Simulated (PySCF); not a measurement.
# Computed spin Hamiltonian

Compound: C₅H₇O₃ (doublet state).
Z-matrix (Å and degrees, GFN2-xTB geometry), rows numbered from 1:
```
C 
C   1  1.4847
C   2  1.4272  1  120.12
O   3  1.2287  2  121.92  1     0.61
O   2  1.3530  1  113.32  3  -178.87
C   5  1.3615  2  127.37  1  -176.76
C   6  1.5017  5  108.98  2  -178.07
O   6  1.1986  5  125.03  2     1.88
H   1  1.0906  2  110.65  3   120.88
H   1  1.0864  2  108.56  3     0.12
H   1  1.0908  2  110.56  3  -120.48
H   3  1.0963  2  117.15  1  -179.19
H   7  1.0852  6  109.48  5  -172.08
H   7  1.0869  6  110.00  5   -50.63
H   7  1.0881  6  109.25  5    67.96
```

The hyperfine couplings belong to this conformer and change with its torsions.

Identity: `C[C](C=O)OC(C)=O` [radical].

The calculation used PySCF, UKS B3LYP, pcH-1 on C H O, non-relativistic, mean-field spin-orbit, GIAO. The structure is a single GFN2-xTB conformer in the gas phase; no vibrational or solvent corrections. A GFN2-xTB geometry isn't a minimum of the functional, and hyperfine couplings can be far from their values at a DFT geometry. Stability of the SCF solution: not tested.

```json
{"g1, g2, g3": "2.00205, 2.00511, 2.00784", "g_iso": "2.00500", "Form of g": "rhombic: the two nearest values differ by 47 % of g3 − g1", "⟨S²⟩": "0.7619 (exact 0.7500)", "HOMO–LUMO gap, α and β orbitals": "5.39, 3.57 eV"}
```

Isotropic coupling and dipolar principal values T1 to T3, in 10⁻⁴ cm⁻¹ (1 × 10⁻⁴ cm⁻¹ = 2.998 MHz):

| atom | isotope | a_iso | T1 | T2 | T3 | Mulliken spin population |
| --- | --- | --- | --- | --- | --- | --- |
| C1 | 13C | -7.5 | -0.5 | 0.2 | 0.3 | -0.05 |
| C2 | 13C | 20.7 | -19.3 | -18.9 | 38.2 | 0.65 |
| C3 | 13C | -11.3 | -2.7 | 0.3 | 2.4 | -0.08 |
| O4 | 17O | -7.7 | -34.9 | 17.4 | 17.6 | 0.33 |
| O5 | 17O | -2.9 | -9.3 | 4.4 | 4.9 | 0.04 |
| C6 | 13C | 0.6 | -0.9 | -0.2 | 1.1 | 0.02 |
| C7 | 13C | -0.7 | -0.2 | 0.0 | 0.1 | 0.00 |
| O8 | 17O | -0.6 | -3.2 | 1.5 | 1.7 | 0.03 |
| H9 | 1H | 23.8 | -1.3 | -0.9 | 2.2 | 0.03 |
| H10 | 1H | 0.3 | -1.4 | -0.7 | 2.1 | 0.00 |
| H11 | 1H | 24.5 | -1.3 | -0.9 | 2.2 | 0.03 |
| H12 | 1H | -1.0 | -1.7 | -0.6 | 2.3 | 0.00 |
| H13 | 1H | -0.2 | -0.3 | -0.3 | 0.5 | 0.00 |
| H14 | 1H | 1.2 | -0.5 | -0.4 | 0.8 | 0.00 |
| H15 | 1H | 1.9 | -0.4 | -0.3 | 0.8 | 0.00 |

The largest Mulliken spin populations are on C2 (+0.65), O4 (+0.33) and C3 (-0.08). The angles at C2 add up to 360.0°, so it is planar.

Axes: g3 points within 2° of the C3–O4 bond.

Under fast tumbling the dipolar parts average out, and these isotropic splittings remain: 3 × 1H (H9/H10/H11, I = 1/2, 4 lines) with 1.73 mT, 3 × 1H (H13/H14/H15, I = 1/2, 4 lines) with 0.11 mT and 1 × 1H (H12, I = 1/2, 2 lines) with 0.10 mT.

Class means assume fast exchange of nuclei equivalent by connectivity; if that motion is slow, each nucleus keeps its own coupling. The three 1H nuclei of mean +48.6 MHz run from 1.0 to 73.4 MHz in the frozen geometry. The three 1H nuclei of mean +3.0 MHz run from -0.5 to 5.6 MHz in the frozen geometry.

The 17O coupling of O4 (-23.1 MHz) shows only in satellite lines or after enrichment, since that isotope makes up about 0.038 % of natural oxygen.

The 13C coupling of C2 (62.0 MHz) shows only in satellite lines or after enrichment, since that isotope makes up about 1.07 % of natural carbon.

β density exceeds α density at some nuclei, such as C3 (-0.0303), C1 (-0.0200) and C7 (-0.0020), spin density in bohr⁻³. In a single determinant that takes different orbitals for the two spins, that is spin polarisation.

Hardware: one thread of an Arm Neoverse V2 (shared host). Cost: 57 s wall (grids of density and orbitals included), 0.97 GiB resident at most.
